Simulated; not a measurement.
No XVII, configuration [Hg] 5f6.

Method: scalar-relativistic Kohn-Sham, exchange-only PBE, spin-polarised, spherical densities, point nucleus; open shells are filled with parallel spins first (spin-orbit coupling, left out, can overturn this in heavy ions); computed with a radial shooting solver on a logarithmic mesh with Libxc functionals.

Energy parts (Ry):
| part | energy |
|---|---|
| total | -73016.0002 |
| kinetic | 90938.8903 |
| electron-nucleus | -187475.7038 |
| Hartree | 24627.6867 |
| exchange | -1106.8734 |

Orbitals (lengths in bohr, moments of r in powers of bohr; <r^-3> diverges for s and p1/2):
orbital  occ.  eigenvalue (Ry)  <r^-3>
1s down     1        -11084.11       -
1s up       1        -11084.10       -
2s up       1        -2178.887       -
2s down     1        -2178.884       -
2p up       3        -1733.370   74850
2p down     3        -1733.366   74850
3s up       1        -585.2686       -
3s down     1        -585.1629       -
3p up       3        -464.6163   18930
3p down     3        -464.5020   18940
3d up       5        -377.6286    1885
3d down     5        -377.5377    1886
4s up       1        -174.9346       -
4s down     1        -174.8683       -
4p up       3        -135.7275    5267
4p down     3        -135.6723    5265
4d up       5        -102.5633   488.0
4d down     5        -102.4996   487.9
4f up       7        -69.52713   113.4
4f down     7        -69.42470   113.4
5s up       1        -58.42924       -
5s down     1        -58.10440       -
5p up       3        -45.60102    1429
5p down     3        -45.19696    1442
5d up       5        -33.79103   117.5
5d down     5        -33.34088   118.6
6s up       1        -25.25485       -
6s down     1        -24.86155       -
5f up       6        -22.42433   20.64
5f down     0        -21.96143   20.70

The highest occupied level is 5f up at -305.10 eV. Spin moment in Bohr magnetons: 6. The density falls to 0.001 e/bohr^3 at r = 2.08 bohr. Summed over all electrons, <r^2> = 18.89 bohr^2, which gives a Langevin (diamagnetic) susceptibility term of -15 x 10^-6 cm^3/mol. For comparison, the ionisation energy in NIST's Atomic Spectra Database is 341 eV (theoretical). In exact Kohn-Sham theory the highest level is minus the ionisation energy, but local and semilocal functionals leave it too shallow, through self-interaction and a potential that decays too fast; potentials with the right tail come closer.

Cost: the calculation behind this took 0.33 s on one thread (processor not recorded).
